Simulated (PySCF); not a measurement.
Trends in electronic spectra. Computed with PySCF, TDDFT CAM-B3LYP/def2-SVPD, vertical, gas phase, core orbitals frozen in the response. Geometries: GFN2-xTB; one conformer of each isolated species. Triplets are in the Tamm–Dancoff approximation. 'Strongest' means the level of largest summed f among the lowest 8 singlets; it needn't be the same kind of state in each.

**Question.** Rank by computed LUMO energy, highest first.
A. `C[P@](=O)(O)C[SiH3]`
B. `O=S(=O)(Cl)Cl`
C. `C(CC(=O)Cl)C(Cl)=O`
D. `CCPC(F)=C(F)F`
E. `C#C[C@@H]1[C@H]2[C@H](Cl)[C@@H]12`
F. `CO/C(=C\Cl)C(=O)Cl`
G. `CCCC(=O)O`
H. `CC(C)=PC(F)(F)F`

**Answer.** E (1.42 eV), G (1.04 eV), A (0.84 eV), D (0.72 eV), C (-0.24 eV), H (-0.86 eV), F (-1.17 eV), B (-2.55 eV).

| SMILES | LUMO (eV) | HOMO (eV) | f (strongest) | S1 (eV) | gap (eV) | S1 mainly |
| --- | --- | --- | --- | --- | --- | --- |
| C#C[C@@H]1[C@H]2[C@H](Cl)[C@@H]12 | 1.42 | -9.00 | 0.05 | 6.46 | 10.42 | H→L+6 (42%) |
| CCCC(=O)O | 1.04 | -9.68 | 0.10 | 5.96 | 10.72 | H→L+1 (94%) |
| C[P@](=O)(O)C[SiH3] | 0.84 | -9.41 | 0.06 | 7.43 | 10.25 | H→L (90%) |
| CCPC(F)=C(F)F | 0.72 | -8.33 | 0.13 | 5.82 | 9.05 | H→L (77%) |
| O=C(Cl)CCC(=O)Cl | -0.24 | -10.33 | 0.05 | 5.24 | 10.09 | H→L (46%) |
| CC(C)=PC(F)(F)F | -0.86 | -8.63 | 0.26 | 5.02 | 7.76 | H-1→L (97%) |
| CO/C(=C\Cl)C(=O)Cl | -1.17 | -8.71 | 0.20 | 4.65 | 7.55 | H-1→L (86%) |
| O=S(=O)(Cl)Cl | -2.55 | -11.45 | 0.21 | 4.98 | 8.90 | H-1→L (97%) |

H and L stand for HOMO and LUMO.

- `C#C[C@@H]1[C@H]2[C@H](Cl)[C@@H]12`: Löwdin shares by element: HOMO carbon 63% or more, chlorine 14% (atoms not listed hold the other 24%); LUMO carbon 42% or more, chlorine 20% (atoms not listed hold the other 38%).
- `CCCC(=O)O`: S1 has the pattern of n→π* at C=O.
- `C[P@](=O)(O)C[SiH3]`: Löwdin shares by element: HOMO oxygen 52% or more, carbon 24%, phosphorus 15%; LUMO carbon 22%, silicon 17%, oxygen 13% or more (atoms not listed hold the other 49%).
- `CCPC(F)=C(F)F`: Löwdin shares by element: HOMO carbon 39% or more, phosphorus 36% (atoms not listed hold the other 25%); LUMO carbon 42% or more, phosphorus 23% (atoms not listed hold the other 34%).
- `O=C(Cl)CCC(=O)Cl`: Löwdin shares by element: HOMO oxygen 54%, chlorine 28% (atoms not listed hold the other 18%); LUMO (one of a set within 0.03 eV) carbon 38% or more, oxygen 33% (atoms not listed hold the other 29%).
- `CC(C)=PC(F)(F)F`: Löwdin shares by element: HOMO carbon 45% or more, phosphorus 40%; LUMO carbon 45% or more, phosphorus 36% (atoms not listed hold the other 19%).
- `CO/C(=C\Cl)C(=O)Cl`: Löwdin shares by element: HOMO carbon 42% or more, oxygen 24% or more, chlorine 21% or more; LUMO carbon 58% or more, oxygen 23% or more (atoms not listed hold the other 19%).
- `O=S(=O)(Cl)Cl`: Löwdin shares by element: HOMO oxygen 56%, chlorine 42%; LUMO chlorine 61%, sulfur 24%, oxygen 7% or more.

Cost: 8 timed runs behind this (TDDFT CAM-B3LYP/def2-SVPD; inputs of 5 to 15 atoms) took 19 s to 1.7 min of wall time each (median 43 s), on one thread of Arm Neoverse V1 or Arm Neoverse V2 (where recorded). Some hosts were shared with other jobs.
